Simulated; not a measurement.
Reactions of CH5BClFSi, SMILES `BC[SiH](F)Cl`.

Gas-phase electronic energies from the program, PBE0-D4/def2-TZVP geometries. CBS: MP2 limit from def2 TZ/QZ plus the TZ coupled-cluster correction, frozen cores. This one scheme is used for every species. Functionals use def2-TZVPP. Triplets are unrestricted, without spin–orbit coupling. One conformer a species, not always the lowest.

| reaction | PBE0-D4 (eV) | MP2/CBS(def2) (eV) | CCSD(T)/CBS(def2) (eV) |
| --- | --- | --- | --- |
| `BC[SiH](F)Cl` + NH₃ → `BC[SiH](N)Cl` + H–F | 0.78 | 0.78 | 0.82 |
| `BC[SiH](F)Cl` + H₂ → `C[SiH](F)Cl` + BH₃ | 0.06 | 0.07 | 0.02 |
| `BC[SiH](F)Cl` + H₂O → `BC[SiH](O)F` + HCl | -0.02 | 0.00 | -0.04 |
| `BC[SiH](F)Cl` + NH₃ → `N[SiH](F)Cl` + `BC` | -0.47 | -0.50 | -0.49 |
| `BC[SiH](F)Cl` → `B[SiH](F)Cl` + `[CH2]` (triplet) | 5.47 | 5.72 | 5.51 |
| `BC[SiH](F)Cl` + HCl → `BCCl` + `F[SiH2]Cl` | 1.02 | 1.05 | 1.01 |

Largest T1 diagnostic: 0.012, for `BC[SiH](O)F`.

Wall-clock times of runs on species here: PBE0-D4/def2-TZVP vibrational analysis (15 runs), 0.15 s to 2.3 min each. They ran on 2 to 4 threads of various AMD EPYC and Arm Neoverse processors (where recorded). Some shared hosts; development build.
